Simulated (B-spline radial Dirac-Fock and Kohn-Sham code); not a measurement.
Electron momentum distribution of Ra⁶¹⁺: Compton profiles

System: radium as Ra⁶¹⁺ in the configuration [Ar] 3d9.

The computed values come from a radial B-spline solver: the impulse approximation on relativistic Hartree-Fock (Dirac-Fock) wave functions, averaged over the configuration. pz is in atomic units of momentum; subshell profiles are per electron, for a selection of subshells; open shells are spread over both j values by their weights.

```
 pz   J total  J 1s1/2   J 2p1/2   J 3p1/2   J 3d5/2
  0    0.7318  0.00796    0.0137    0.0351    0.0254
0.8    0.7303  0.00795    0.0137    0.0351    0.0254
  1    0.7295  0.00795    0.0137    0.0351    0.0254
1.2    0.7285  0.00795    0.0137    0.0351    0.0254
1.4    0.7273  0.00795    0.0137    0.0350    0.0254
1.6    0.7259  0.00795    0.0137    0.0350    0.0254
1.8    0.7243  0.00795    0.0137    0.0350    0.0254
  2    0.7226  0.00795    0.0137    0.0350    0.0254
2.5    0.7174  0.00794    0.0137    0.0350    0.0254
  3    0.7111  0.00793    0.0137    0.0349    0.0254
  4    0.6950  0.00792    0.0137    0.0345    0.0253
  5    0.6745  0.00789    0.0137    0.0338    0.0253
  7    0.6214  0.00784    0.0136    0.0311    0.0250
 10    0.5209  0.00772    0.0134    0.0241    0.0235
 15    0.3500  0.00743    0.0127    0.0109    0.0176
 20    0.2252  0.00706    0.0114   0.00364    0.0105
 30   0.09987  0.00613   0.00775   0.00139   0.00262
 40   0.04991  0.00511   0.00458   0.00122  0.000601
 60   0.01690  0.00327   0.00140  0.000458  4.20e-05
100  0.003945  0.00120  0.000171  5.40e-05    < 1e-6
```

J(0) = 0.7318. The 3p3/2 subshell gives the largest part, 21 %.

Mean momentum ⟨p⟩ by subshell (a.u.): 1s1/2 102, 2s1/2 36.6, 2p1/2 47.6, 2p3/2 39.4, 3s1/2 18.9, 3p1/2 22.4, 3p3/2 20.0, 3d3/2 23.9, 3d5/2 23.2.
